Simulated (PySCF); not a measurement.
PySCF input file for AlClH2O, SMILES [OH][AlH][Cl], B3LYP/def2-TZVPD. Geometry optimised at B3LYP-D3(BJ)/def2-TZVP. One conformer was computed; it need not be the lowest.

```python
import numpy as np
from pyscf import gto, scf, dft, lo
from pyscf.data import radii
from pyscf.prop.polarizability import rks as pol

mol = gto.M(
    atom='''
    Al   -0.54324132    0.53781159   -0.00000000
    H    -2.07545744    0.81498425    0.00000001
    Cl    0.20191841   -1.43002849    0.00000000
    O     0.52772365    1.84205841    0.00000000
    H     1.48319254    1.76748214    0.00000000
    ''',
    basis='def2-TZVPD',
    charge=0,
    spin=0,
    symmetry=True,
    max_memory=1600,
    verbose=4,
)
mf = dft.RKS(mol, xc='b3lyp').density_fit(auxbasis='def2-universal-jkfit')
mf.grids.level = 3
mf.conv_tol = 1e-10
mf.max_cycle = 100
mf.kernel()
mf.analyze()

# [left out here: the lines that compute and print the populations, bond orders and multipoles]
```

Output:

```
PySCF version 2.14.0

[INPUT] verbose = 4
[INPUT] num. atoms = 5
[INPUT] num. electrons = 40
[INPUT] charge = 0
[INPUT] spin (= nelec alpha-beta = 2S) = 0
[INPUT] symmetry True subgroup None
[INPUT] Mole.unit = angstrom
[INPUT] Symbol           X                Y                Z      unit          X                Y                Z       unit  Magmom
[INPUT]  1 Al    -0.543241320000   0.537811590000   0.000000000000 AA   -1.026577314347   1.016316611717   0.000000000000 Bohr   0.0
[INPUT]  2 H     -2.075457440000   0.814984250000   0.000000010000 AA   -3.922046144791   1.540097028334   0.000000018897 Bohr   0.0
[INPUT]  3 Cl     0.201918410000  -1.430028490000   0.000000000000 AA    0.381570494408  -2.702362196425   0.000000000000 Bohr   0.0
[INPUT]  4 O      0.527723650000   1.842058410000   0.000000000000 AA    0.997253167956   3.480985900352   0.000000000000 Bohr   0.0
[INPUT]  5 H      1.483192540000   1.767482140000   0.000000000000 AA    2.802827690598   3.340057174660   0.000000000000 Bohr   0.0

nuclear repulsion = 128.89433933351
point group symmetry = Cs
symmetry origin: [5.19674672e-09 4.72431694e-10 4.72431531e-10]
symmetry axis x: [ 1.00000000e+00  1.00488564e-09 -1.56462656e-09]
symmetry axis y: [ 1.00488564e-09 -1.00000000e+00 -1.17333976e-10]
symmetry axis z: [ 1.56462656e-09 -1.17333983e-10  1.00000000e+00]
num. orbitals of irrep A' = 101
num. orbitals of irrep A" = 46
number of shells = 55
number of NR pGTOs = 218
number of NR cGTOs = 147
basis = def2-TZVPD
ecp = {}


[settings echo left out]
init E= -779.287052398422
HOMO (A') = -0.363453649183091  LUMO (A') = -0.069122903317556  gap/eV = 8.00915
cycle= 1 E= -779.134577573308  delta_E= 0.152  |g|= 0.883  |ddm|= 1.89
HOMO (A') = -0.168011439897128  LUMO (A") = -0.0233554207240818  gap/eV = 3.93629
cycle= 2 E= -778.626383703382  delta_E= 0.508  |g|=  1.8  |ddm|= 1.62
HOMO (A') = -0.305088750553298  LUMO (A") = -0.0404940110373015  gap/eV = 7.19999
cycle= 3 E= -779.272505303451  delta_E= -0.646  |g|= 0.16  |ddm|= 1.17
HOMO (A') = -0.335674051191501  LUMO (A") = -0.0400364580788573  gap/eV = 8.04471
cycle= 4 E= -779.277552194614  delta_E= -0.00505  |g|= 0.083  |ddm|= 0.209
HOMO (A') = -0.327573580334196  LUMO (A") = -0.0406314845358491  gap/eV = 7.80809
cycle= 5 E= -779.278955629501  delta_E= -0.0014  |g|= 0.0104  |ddm|= 0.0708
HOMO (A') = -0.326693402609057  LUMO (A") = -0.0393673017573342  gap/eV = 7.81854
cycle= 6 E= -779.278977509224  delta_E= -2.19e-05  |g|= 0.00386  |ddm|= 0.0105
HOMO (A') = -0.326702375074272  LUMO (A") = -0.0396355252204792  gap/eV = 7.81149
cycle= 7 E= -779.278981428612  delta_E= -3.92e-06  |g|= 0.000655  |ddm|= 0.00318
HOMO (A') = -0.326662273069696  LUMO (A") = -0.0396088969621324  gap/eV = 7.81112
cycle= 8 E= -779.278981525002  delta_E= -9.64e-08  |g|= 0.000118  |ddm|= 0.000623
HOMO (A') = -0.326683041754108  LUMO (A") = -0.0396077824374235  gap/eV = 7.81172
cycle= 9 E= -779.278981528572  delta_E= -3.57e-09  |g|= 1.69e-05  |ddm|= 0.000121
HOMO (A') = -0.326681994893901  LUMO (A") = -0.0396078817907703  gap/eV = 7.81168
cycle= 10 E= -779.278981528633  delta_E= -6.18e-11  |g|= 4.55e-06  |ddm|= 1.5e-05
HOMO (A') = -0.326681937362315  LUMO (A") = -0.0396078515936971  gap/eV = 7.81168
Extra cycle  E= -779.278981528632  delta_E= 1.93e-12  |g|= 6.22e-06  |ddm|= 6.8e-06
converged SCF energy = -779.278981528632
**** SCF Summaries ****
Total Energy =                        -779.278981528631562
Nuclear Repulsion Energy =             128.894339333510288
One-electron Energy =                -1334.868871128035380
Two-electron Energy =                  426.695550265893530
Two-electron Coulomb Energy =          483.085439011801554
DFT Exchange-Correlation Energy =      -56.389888745908003
HOMO-LUMO gap [eV] =                     7.811683764188440
Wave-function symmetry = A'
occupancy for each irrep:     A'   A"
                              16    4
**** MO energy ****
MO #1 (A' #1), energy= -101.513956135325 occ= 2
MO #2 (A' #2), energy= -56.0533967822487 occ= 2
MO #3 (A' #3), energy= -19.1316159138323 occ= 2
MO #4 (A' #4), energy= -9.44782536653094 occ= 2
MO #5 (A' #5), energy= -7.20544563135661 occ= 2
MO #6 (A" #1), energy= -7.20287427960554 occ= 2
MO #7 (A' #6), energy= -7.20219424465901 occ= 2
MO #8 (A' #7), energy= -4.16120037222696 occ= 2
MO #9 (A" #2), energy= -2.71830896317612 occ= 2
MO #10 (A' #8), energy= -2.7130319477548 occ= 2
MO #11 (A' #9), energy= -2.71020283989356 occ= 2
MO #12 (A' #10), energy= -0.992430363058006 occ= 2
MO #13 (A' #11), energy= -0.81535515031014 occ= 2
MO #14 (A' #12), energy= -0.525317954458131 occ= 2
MO #15 (A' #13), energy= -0.421619188777136 occ= 2
MO #16 (A' #14), energy= -0.368343631844142 occ= 2
MO #17 (A" #3), energy= -0.352954582769977 occ= 2
MO #18 (A' #15), energy= -0.346781715119931 occ= 2
MO #19 (A" #4), energy= -0.335072472944853 occ= 2
MO #20 (A' #16), energy= -0.326681937362315 occ= 2
MO #21 (A" #5), energy= -0.0396078515936971 occ= 0
[...]
MO #117 (A' #79), energy= 2.50297436104498 occ= 0
MO #118 (A' #80), energy= 2.52856842858758 occ= 0
MO #119 (A' #81), energy= 2.71738083048854 occ= 0
MO #120 (A" #39), energy= 2.78170240831535 occ= 0
MO #121 (A' #82), energy= 2.81777530059317 occ= 0
MO #122 (A' #83), energy= 2.91570381747409 occ= 0
MO #123 (A' #84), energy= 2.94806426988586 occ= 0
MO #124 (A' #85), energy= 3.07787784892171 occ= 0
MO #125 (A' #86), energy= 3.45379069903159 occ= 0
MO #126 (A' #87), energy= 3.88658367792443 occ= 0
MO #127 (A" #40), energy= 5.12989314359942 occ= 0
MO #128 (A' #88), energy= 5.1579639203575 occ= 0
MO #129 (A" #41), energy= 5.20520020113783 occ= 0
MO #130 (A' #89), energy= 5.22443078632644 occ= 0
MO #131 (A" #42), energy= 5.42455401487535 occ= 0
MO #132 (A' #90), energy= 5.46397667909213 occ= 0
MO #133 (A' #91), energy= 6.25809138446385 occ= 0
MO #134 (A" #43), energy= 6.43320325156305 occ= 0
MO #135 (A' #92), energy= 6.50621731563517 occ= 0
MO #136 (A" #44), energy= 6.53531519189617 occ= 0
MO #137 (A' #93), energy= 6.75653711333497 occ= 0
MO #138 (A' #94), energy= 7.07518981193331 occ= 0
MO #139 (A' #95), energy= 7.94471181382128 occ= 0
MO #140 (A" #45), energy= 9.23014525150151 occ= 0
MO #141 (A' #96), energy= 9.47492173469536 occ= 0
MO #142 (A' #97), energy= 9.6924288840068 occ= 0
MO #143 (A" #46), energy= 10.7634529572162 occ= 0
MO #144 (A' #98), energy= 10.8389936968041 occ= 0
MO #145 (A' #99), energy= 11.0919324667381 occ= 0
MO #146 (A' #100), energy= 25.1772182132105 occ= 0
MO #147 (A' #101), energy= 43.7023989075882 occ= 0
 ** Mulliken pop on meta-lowdin orthogonal AOs  **
 ** Mulliken pop  **
pop of  0 Al 1s           1.99997
pop of  0 Al 2s           1.99940
pop of  0 Al 3s           0.77811
pop of  0 Al 4s           0.00699
pop of  0 Al 5s           0.00021
pop of  0 Al 6s           0.00024
pop of  0 Al 2px          1.99983
pop of  0 Al 2py          1.99980
pop of  0 Al 2pz          1.99975
pop of  0 Al 3px          0.59698
pop of  0 Al 3py          0.38463
pop of  0 Al 3pz          0.23913
pop of  0 Al 4px          0.01002
pop of  0 Al 4py          0.01003
pop of  0 Al 4pz          0.00219
pop of  0 Al 5px          0.00079
pop of  0 Al 5py          0.00046
pop of  0 Al 5pz          0.00027
pop of  0 Al 6px          0.00041
pop of  0 Al 6py          0.00073
pop of  0 Al 6pz          0.00009
pop of  0 Al 3dxy         0.00658
pop of  0 Al 3dyz         0.01071
pop of  0 Al 3dz^2        0.00229
pop of  0 Al 3dxz         0.00507
pop of  0 Al 3dx2-y2      0.00859
pop of  0 Al 4dxy         0.00091
pop of  0 Al 4dyz         0.00016
pop of  0 Al 4dz^2        0.00016
pop of  0 Al 4dxz         0.00003
pop of  0 Al 4dx2-y2      0.00153
pop of  0 Al 5dxy         0.00173
pop of  0 Al 5dyz         0.00057
pop of  0 Al 5dz^2        0.00042
pop of  0 Al 5dxz         0.00009
pop of  0 Al 5dx2-y2      0.00239
pop of  0 Al 4f-3         0.00115
pop of  0 Al 4f-2         0.00036
pop of  0 Al 4f-1         0.00020
pop of  0 Al 4f+0         0.00076
pop of  0 Al 4f+1         0.00062
pop of  0 Al 4f+2         0.00024
pop of  0 Al 4f+3         0.00100
pop of  1 H 1s            1.13803
pop of  1 H 2s            0.00169
pop of  1 H 3s            0.00069
pop of  1 H 2px           0.00313
pop of  1 H 2py           0.00063
pop of  1 H 2pz           0.00033
pop of  1 H 3px           0.00073
pop of  1 H 3py           0.00083
pop of  1 H 3pz           0.00046
pop of  2 Cl 1s           1.99999
pop of  2 Cl 2s           1.99969
pop of  2 Cl 3s           1.83519
pop of  2 Cl 4s           0.00176
pop of  2 Cl 5s           0.00104
pop of  2 Cl 6s           0.00041
pop of  2 Cl 2px          1.99992
pop of  2 Cl 2py          1.99990
pop of  2 Cl 2pz          1.99992
pop of  2 Cl 3px          1.89011
pop of  2 Cl 3py          1.71187
pop of  2 Cl 3pz          1.88365
pop of  2 Cl 4px          0.00236
pop of  2 Cl 4py          0.00078
pop of  2 Cl 4pz          0.00081
pop of  2 Cl 5px          0.00039
pop of  2 Cl 5py          0.00045
pop of  2 Cl 5pz          0.00024
pop of  2 Cl 6px          0.00038
pop of  2 Cl 6py          0.00019
pop of  2 Cl 6pz          0.00046
pop of  2 Cl 7px          0.00008
pop of  2 Cl 7py          0.00014
pop of  2 Cl 7pz          0.00007
pop of  2 Cl 3dxy         0.00513
pop of  2 Cl 3dyz         0.00328
pop of  2 Cl 3dz^2        0.00230
pop of  2 Cl 3dxz         0.00050
pop of  2 Cl 3dx2-y2      0.00560
pop of  2 Cl 4dxy         0.00058
pop of  2 Cl 4dyz         0.00035
pop of  2 Cl 4dz^2        0.00023
pop of  2 Cl 4dxz         0.00019
pop of  2 Cl 4dx2-y2      0.00059
pop of  2 Cl 5dxy         0.00007
pop of  2 Cl 5dyz         0.00002
pop of  2 Cl 5dz^2        0.00022
pop of  2 Cl 5dxz         0.00014
pop of  2 Cl 5dx2-y2      0.00020
pop of  2 Cl 4f-3         0.00026
pop of  2 Cl 4f-2         0.00008
pop of  2 Cl 4f-1         0.00022
pop of  2 Cl 4f+0         0.00008
pop of  2 Cl 4f+1         0.00004
pop of  2 Cl 4f+2         0.00009
pop of  2 Cl 4f+3         0.00046
pop of  3 O 1s            1.99994
pop of  3 O 2s            1.62687
pop of  3 O 3s            0.00205
pop of  3 O 4s            0.00123
pop of  3 O 5s            0.00078
pop of  3 O 6s            0.00018
pop of  3 O 2px           1.45098
pop of  3 O 2py           1.82739
pop of  3 O 2pz           1.83682
pop of  3 O 3px           0.00320
pop of  3 O 3py           0.00432
pop of  3 O 3pz           0.00442
pop of  3 O 4px           0.00092
pop of  3 O 4py           0.00119
pop of  3 O 4pz           0.00086
pop of  3 O 5px           0.00036
pop of  3 O 5py           0.00098
pop of  3 O 5pz           0.00158
pop of  3 O 3dxy          0.00280
pop of  3 O 3dyz          0.00194
pop of  3 O 3dz^2         0.00205
pop of  3 O 3dxz          0.00018
pop of  3 O 3dx2-y2       0.00264
pop of  3 O 4dxy          0.00056
pop of  3 O 4dyz          0.00040
pop of  3 O 4dz^2         0.00041
pop of  3 O 4dxz          0.00016
pop of  3 O 4dx2-y2       0.00026
pop of  3 O 5dxy          0.00021
pop of  3 O 5dyz          0.00004
pop of  3 O 5dz^2         0.00039
pop of  3 O 5dxz          0.00023
pop of  3 O 5dx2-y2       0.00060
pop of  3 O 4f-3          0.00012
pop of  3 O 4f-2          0.00004
pop of  3 O 4f-1          0.00008
pop of  3 O 4f+0          0.00013
pop of  3 O 4f+1          0.00029
pop of  3 O 4f+2          0.00004
pop of  3 O 4f+3          0.00044
pop of  4 H 1s            0.63057
pop of  4 H 2s            0.00541
pop of  4 H 3s            0.00567
pop of  4 H 2px           0.00094
pop of  4 H 2py           0.00264
pop of  4 H 2pz           0.00287
pop of  4 H 3px           0.00022
pop of  4 H 3py           0.00091
pop of  4 H 3pz           0.00023
 [note: PySCF takes these on meta-Lowdin orbitals]
 ** Mulliken atomic charges  **
charge of    0Al =      0.92442
charge of    1H =     -0.14650
charge of    2Cl =     -0.35041
charge of    3O =     -0.77806
charge of    4H =      0.35055
Dipole moment(X, Y, Z, Debye):  0.50357,  0.47809, -0.00000
Mulliken charges [ 0.4449 -0.0618 -0.2572 -0.4351  0.3092] spin [0. 0. 0. 0. 0.]
lowdin charges [ 0.0902 -0.0911  0.2136 -0.239   0.0262] spin [0. 0. 0. 0. 0.]
meta_lowdin charges [ 0.9244 -0.1465 -0.3504 -0.7781  0.3506] spin [0. 0. 0. 0. 0.]
IAO charges [ 1.0461 -0.2147 -0.3748 -0.8278  0.3712] spin [0. 0. 0. 0. 0.]
bond order Al1-H2: Mayer 0.935, Wiberg (Lowdin) 0.834
bond order Al1-Cl3: Mayer 1.109, Wiberg (Lowdin) 2.034
bond order H2-Cl3: Mayer 0.023, Wiberg (Lowdin) 0.161
bond order Al1-O4: Mayer 1.237, Wiberg (Lowdin) 1.712
bond order H2-O4: Mayer 0.015, Wiberg (Lowdin) 0.171
bond order Cl3-O4: Mayer 0.035, Wiberg (Lowdin) 0.225
bond order Al1-H5: Mayer 0.024, Wiberg (Lowdin) 0.176
bond order O4-H5: Mayer 0.906, Wiberg (Lowdin) 1.279
dipole / D [ 0.5036  0.4781 -0.    ] traceless quadrupole (Buckingham) / D A [[ 3.195   2.5748  0.    ]
 [ 2.5748 -7.6431 -0.    ]
 [ 0.     -0.      4.4481]]
ESP charges [ 0.854  -0.2073 -0.3215 -0.6918  0.3664]
Isotropic polarizability 44.3123742206
Polarizability anisotropy 11.1898985671
 [note: PySCF takes this from the diagonal elements only; in these axes the xy element is -2.02 bohr^3, so the rotation-invariant anisotropy is somewhat larger]
```

The calculation finished and met its thresholds.

Cost: around 19 core-seconds (rough).
